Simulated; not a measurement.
Bk IV, configuration [Rn] 5f7.5 7s0.5 (fractional occupations, a model configuration).

Method: Dirac Kohn-Sham, LDA (Slater exchange, Perdew-Wang correlation), spin-unpolarised, spherical densities, finite nucleus; open shells fill j = l - 1/2 first; Fermi nuclear charge, rms radius 5.82 fm (estimated from 0.836 A^(1/3) + 0.57 fm); computed with a radial shooting solver on a logarithmic mesh with Libxc functionals.

Energy parts (hartree):
total: -32181.7506
kinetic: 40563.1645
electron-nucleus: -84042.8648
Hartree: 11809.6927
exchange-correlation: -511.7429

Orbitals (lengths in bohr, moments of r in powers of bohr; <r^-3> diverges for s and p1/2; r(90%) holds 90 % of the orbital's charge):
orbital,occ.,eigenvalue (hartree),r(90%),<r^-3>,<r^4>,<r^2>,small-component weight
1s1/2,2,-4837.543,0.0235,-,1.477e-07,0.0002252,1.44e-01
2s1/2,2,-923.1569,0.0827,-,0.00001947,0.003285,3.43e-02
2p1/2,2,-893.3175,0.0712,-,0.00001090,0.002231,3.46e-02
2p3/2,4,-709.9084,0.0858,42880,0.00002261,0.003389,2.86e-02
3s1/2,2,-237.8123,0.201,-,0.0006910,0.02130,1.19e-02
3p1/2,2,-223.8802,0.193,-,0.0005781,0.01899,1.19e-02
3p3/2,4,-181.0420,0.220,10880,0.0009820,0.02504,1.01e-02
3d3/2,4,-158.8302,0.196,1949,0.0006124,0.01865,9.98e-03
3d5/2,6,-150.4049,0.203,1451,0.0007101,0.02025,9.55e-03
4s1/2,2,-63.25297,0.421,-,0.01366,0.09766,4.40e-03
4p1/2,2,-56.81450,0.422,-,0.01367,0.09659,4.31e-03
4p3/2,4,-45.33910,0.475,2957,0.02198,0.1230,3.62e-03
4d3/2,4,-35.06692,0.479,503.1,0.02232,0.1206,3.41e-03
4d5/2,6,-32.99633,0.494,363.7,0.02534,0.1287,3.25e-03
4f5/2,6,-19.45315,0.492,92.84,0.02462,0.1186,2.91e-03
4f7/2,8,-18.88961,0.499,86.25,0.02616,0.1224,2.84e-03
5s1/2,2,-15.27612,0.848,-,0.2291,0.4047,1.50e-03
5p1/2,2,-12.65805,0.883,-,0.2673,0.4335,1.40e-03
5p3/2,4,-9.74894,0.997,745.9,0.4349,0.5525,1.15e-03
5d3/2,4,-5.89365,1.12,107.7,0.6874,0.6768,9.39e-04
5d5/2,6,-5.45913,1.16,76.50,0.7929,0.7262,8.84e-04
6s1/2,2,-3.11481,1.86,-,5.225,1.914,3.74e-04
6p1/2,2,-2.32194,2.07,-,8.028,2.342,3.06e-04
6p3/2,4,-1.82873,2.40,120.8,14.47,3.143,2.28e-04
5f5/2,6,-1.30493,1.79,10.32,4.639,1.539,4.67e-04
5f7/2,1.5,-1.24537,1.84,9.331,5.212,1.624,4.46e-04
7s1/2,0.5,-0.91258,4.21,-,137.4,9.925,7.78e-05

The highest occupied level is 7s1/2 at -24.833 eV. Summed over all electrons, <r^2> = 52.89 bohr^2, which gives a Langevin (diamagnetic) susceptibility term of -41.9 x 10^-6 cm^3/mol. The density falls to 0.001 e/bohr^3 at r = 3.76 bohr.

Time and hardware: the run behind this took 0.19 s of wall time on one thread (processor not recorded).
